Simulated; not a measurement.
All-electron atom: the neptunium ion Np3+ in [Rn] 5f4. Method: scalar-relativistic Kohn-Sham, PBEsol, spin-polarised, spherical densities, point nucleus; open shells are filled with parallel spins first (spin-orbit coupling, left out, can overturn this in heavy ions); computed with a radial shooting solver on a logarithmic mesh with Libxc functionals.

Radial electron density D(r) = 4 pi r^2 rho(r):

r (bohr)  D(r) (e/bohr)  spin D(r)
0.002708          73.54  -0.000109
0.003612          94.48  -0.000135
0.004856          115.3  -0.000158
0.006529          130.4  -0.000175
0.008708          134.8  -0.000195
0.01171           127.9  -0.000266
0.01574           118.7  -0.000485
0.02099           124.2  -0.000969
0.02823           152.7   -0.00184
0.03795           181.2   -0.00297
0.05062           174.0   -0.00313
0.06805           146.9    0.00640
0.09149           158.6     0.0623
0.122             175.8      0.235
0.1641            131.9      0.564
0.2206            110.6      0.812
0.2942            127.6      0.572
0.3955            85.12     0.0312
0.5318            45.29      0.387
0.7093            38.36       2.04
0.9536            24.06       3.40
1.282             13.62       3.01
1.71              8.217       1.64
2.299             2.993      0.533
3.091            0.4958      0.100
4.123           0.03584     0.0113
5.543         0.0008498   0.000490

D(r) has 4 maxima, at r = 0.00837, 0.0418, 0.116, 0.287 bohr, and minima at 0.0169, 0.0737, 0.205 bohr, inside which lie 1.83, 10.84, 30.11 electrons.

Cost: the run behind this needed 0.48 s of wall time on one thread (processor not recorded).
